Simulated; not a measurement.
Reactions of AlFH$_{4}$OSi (`[F][AlH][O][SiH3]`).

Gas-phase electronic energies from the program, PBE0-D4/def2-TZVP geometries. CBS: MP2 limit from def2 TZ/QZ plus the TZ coupled-cluster correction, frozen cores. This one scheme is used for every species, atoms too. DFT in def2-TZVPP. No spin–orbit coupling; open shells (•) take unrestricted orbitals. One conformer a species, not always the lowest.

```csv
reaction,ωB97X-V (kJ/mol),r2SCAN-D4 (kJ/mol),CCSD(T)/CBS(def2) (kJ/mol)
`[F][AlH][O][SiH3]` + `CBN` → `[CH3][AlH][O][SiH3]` + `NBF`,53,52,59
`[F][AlH][O][SiH3]` + PH₃ → `[F][AlH][PH2]` + `O[SiH3]`,118,115,118
`[F][AlH][O][SiH3]` + CH₃NH₂ → `C[NH][AlH][F]` + `O[SiH3]`,69,68,70
`[F][AlH][O][SiH3]` + `FC([SiH3])B[SiH3]` → `[F][AlH][CH](F)[SiH3]` + `[SiH3]BO[SiH3]`,59,72,64
`[F][AlH][O][SiH3]` + `NC(S)N[SiH3]` → `[F][AlH][NH][SiH3]` + `NC(S)O[SiH3]`,63,63,67
`[F][AlH][O][SiH3]` + `[OH]`• → `[F][Al][O][SiH3]`• + H₂O,-134,-149,-151
`[F][AlH][O][SiH3]` + `N[Si](N)(O)O` → `[NH2][Al]([F])[O][SiH3]` + `N[SiH](O)O`,-13,-17,-17
`[F][AlH][O][SiH3]` + `N[SiH2]N` → `N[SiH2][NH][AlH][F]` + `O[SiH3]`,61,60,61
`[F][AlH][O][SiH3]` + `C[SiH2][SiH]1[CH2][AlH]1` → `C[SiH2][AlH][O][SiH3]` + `F[SiH]1[CH2][AlH]1`,75,80,80
`[F][AlH][O][SiH3]` + H• → `[F][Al][O][SiH3]`• + H₂,-72,-94,-82
```

Largest T1 diagnostic: 0.014, for `[F][Al][O][SiH3]`•.

Wall-clock times of runs on species here (2 to 14 atoms): PBE0-D4/def2-TZVPP single point (27 runs), 0.05 to 6.5 s each on 2 to 4 threads; CCSD(T)/def2-TZVPP single point (27 runs), 0.1 s to 14 min each on 2 to 4 threads, plus one NVIDIA H100 GPU for 3 of the runs. They ran on various AMD EPYC, Arm Neoverse and Intel Xeon processors (where recorded). Some hosts and some GPUs were shared, and the program was a development build.
